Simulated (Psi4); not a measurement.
propyne (C₃H₄), singlet, geometry from GFN2-xTB.

Here is a job for Psi4.
```
memory 2 GB

molecule {
0 1
  C     0.00251601   -0.00427449    0.21384286
  C    -0.01028846   -0.01351722    1.40987627
  C     0.00901665    0.01179166   -1.23156806
  H    -0.03481017   -0.01436157    2.45813969
  H    -0.01568984    1.04063331   -1.59024389
  H     0.90833899   -0.47377787   -1.60942938
  H    -0.86530420   -0.51649354   -1.61137288
}

set basis sto-3g

energy('blyp')
print_variables()
```

Give the dipole moment at the level BLYP/STO-3G (Psi4).

0.61 D

What nuclear repulsion energy does BLYP/STO-3G give?

59.1922 Eh

What is the computed number of basis functions (BLYP/STO-3G)?

19

What total energy does BLYP/STO-3G give?

-115.1403 Eh
